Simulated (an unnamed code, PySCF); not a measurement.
CH₄BrInO₂, singlet, at a GFN2-xTB geometry (such geometries of metal compounds can be far from the true shape) (all electrons, no relativity), with bond 4-3 at 2.4 times its length. Base run: CASSCF(2,2)/STO-3G (PySCF).

Input for PySCF:
```python
from pyscf import gto, scf, mcscf
import numpy

mol = gto.Mole()
mol.atom = '''
    In   -0.27362228   -0.32403794    0.09156771
    Br    0.98619544    1.80178721    0.05343092
    O    -1.66418729   -0.63145784    1.43101716
    H    -2.03319898    1.12375804    2.86390932
    O     0.10569484   -1.81518014   -1.17511620
    C    -0.69341185   -2.97204667   -1.15483546
    H    -1.68372556   -2.78943390   -1.58594865
    H    -0.16676131   -3.70712966   -1.77113667
    H    -0.81250863   -3.38262753   -0.14606511
'''
mol.basis = 'sto-3g'
mol.verbose = 4
mol.build()

mf = scf.RHF(mol)
mf.kernel()
mc = mcscf.CASSCF(mf, 2, 2)
mc.fix_spin_(ss=0.0)
mc.kernel()
occ = numpy.linalg.eigvalsh(mc.fcisolver.make_rdm1(mc.ci, mc.ncas, mc.nelecas))[::-1]
ss = mc.fcisolver.spin_square(mc.ci, mc.ncas, mc.nelecas)[0]
print('natural occupations', occ.round(4), ' <S^2>', round(ss, 4))
```

Programs used: unnamed code, PySCF; a row that names a program was run with it.

Each row names what was changed in the base input (with any setting that the change needs).

```json
[
 {"change": "base", "ΔE vs base (kcal/mol)": "0.000", "natural occupations": "1.26 0.74", "<S^2> of the state": "0.00", "outcome": "converged"},
 {"change": "conv_tol = 1e-5", "ΔE vs base (kcal/mol)": "0.000", "natural occupations": "1.26 0.74", "<S^2> of the state": "0.00", "outcome": "converged"},
 {"change": "orbitals = fixed (CASCI)", "ΔE vs base (kcal/mol)": "?", "natural occupations": "1.29 0.71", "<S^2> of the state": "0.00", "outcome": "converged"},
 {"change": "active space = 6 electrons, 4 orbitals", "ΔE vs base (kcal/mol)": "-0.103", "natural occupations": "2.00 2.00 1.26 0.74", "<S^2> of the state": "0.00", "outcome": "converged"},
 {"change": "start = MP2 natural orbitals", "ΔE vs base (kcal/mol)": "0.000", "natural occupations": "1.26 0.74", "<S^2> of the state": "0.00", "outcome": "converged"},
 {"change": "active space = 2 electrons, 4 orbitals", "ΔE vs base (kcal/mol)": "-0.002", "natural occupations": "1.26 0.74 0.00 0.00", "<S^2> of the state": "0.00", "outcome": "converged"},
 {"change": "solver = newton", "ΔE vs base (kcal/mol)": "0.000", "natural occupations": "1.26 0.74", "<S^2> of the state": "0.00", "outcome": "converged"},
 {"change": "code = unnamed; correction = SC-NEVPT2, all electrons", "ΔE vs base (kcal/mol)": "-87.1", "natural occupations": "-", "<S^2> of the state": "-", "outcome": "converged"},
 {"change": "orbitals = fixed (CASCI); correction = SC-NEVPT2", "ΔE vs base (kcal/mol)": "-87.6", "natural occupations": "1.29 0.71", "<S^2> of the state": "0.00", "outcome": "converged"},
 {"change": "fix_spin_ = off", "ΔE vs base (kcal/mol)": "0.000", "natural occupations": "1.26 0.74", "<S^2> of the state": "0.00", "outcome": "converged"},
 {"change": "active space = 8 electrons, 7 orbitals", "ΔE vs base (kcal/mol)": "-", "natural occupations": "-", "<S^2> of the state": "-", "outcome": "not converged"}
]
```

Some entries are withheld; supply them.


- orbitals = fixed (CASCI), ΔE vs base (kcal/mol): 15.30

Active orbitals are taken around the Fermi level unless the row says otherwise; CASSCF can end in different local minima, and two programs can end on different orbitals. State-averaged rows give the lowest state.
